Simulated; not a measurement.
Results of a calculation; reference values are marked as such.
All-electron atom: Pa IX in [Xe] 4f14 5d9 6s2 6p4 (not the ground configuration). Code: a radial shooting solver on a logarithmic mesh with Libxc functionals. Model: scalar-relativistic Kohn-Sham, r2SCAN, spin-polarised, spherical densities, finite nucleus; open shells are filled with parallel spins first (spin-orbit coupling, left out, can overturn this in heavy ions); meta-GGA in the generalised Kohn-Sham scheme; Fermi nuclear charge, rms radius 5.6995 fm.

Normalised radial functions P(r) = r R(r), r in bohr:

r         6p down
0.001511   0.0048
0.002015   0.0076
0.002709   0.0121
0.003613   0.0189
0.004819   0.0294
0.006428   0.0448
0.008573   0.0669
0.01143    0.0967
0.01525    0.1329
0.02034    0.1699
0.02713    0.1938
0.03618    0.1814
0.04826    0.1067
0.06489   -0.0417
0.08654   -0.2049
0.1154    -0.2663
0.154     -0.1109
0.2053     0.2049
0.2739     0.3789
0.3653     0.1295
0.4872    -0.3717
0.6498    -0.5430
0.8667    -0.0572
1.165      0.6931
1.554      0.9744
2.073      0.6698
2.765      0.2446
3.687      0.0431
4.918      0.0030

6p down: eigenvalue -110.43 eV, 4 radial nodes at r = 0.0603, 0.171, 0.394, 0.886 bohr, <r> = 1.59 bohr, 90 % of the charge inside 2.23 bohr.

Timing: the calculation behind this took 0.3 s on one thread (processor not recorded).
